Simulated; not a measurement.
Ga(H)(OH)(OMe) (CH5GaO2), SMILES C[O][GaH][OH].

The structure is a stationary point at PBE-D3(BJ)/def2-SVP. One conformer was computed; it need not be the lowest.

Two levels are set side by side: PBE/def2-SVPD and PBE0/def2-SVPD. Energy differences of separate SCF runs at the same geometry; the states with an electron removed or added have multiplicity 2 and 2. Differences are taken from unrounded values.

| quantity | PBE0 |
|---|---|
| vertical ionisation energy (eV) | 10.03 |
| vertical singlet–triplet gap (eV) | 5.67 |

Q: What does PBE give, and how far is it from PBE0? (Estimate from the structure and the level; the computed values follow.)

A: 
```json
[
 {"quantity": "vertical ionisation energy (eV)", "PBE": "9.70", "PBE minus PBE0": "-0.33"},
 {"quantity": "vertical singlet–triplet gap (eV)", "PBE": "5.29", "PBE minus PBE0": "-0.38"}
]
```
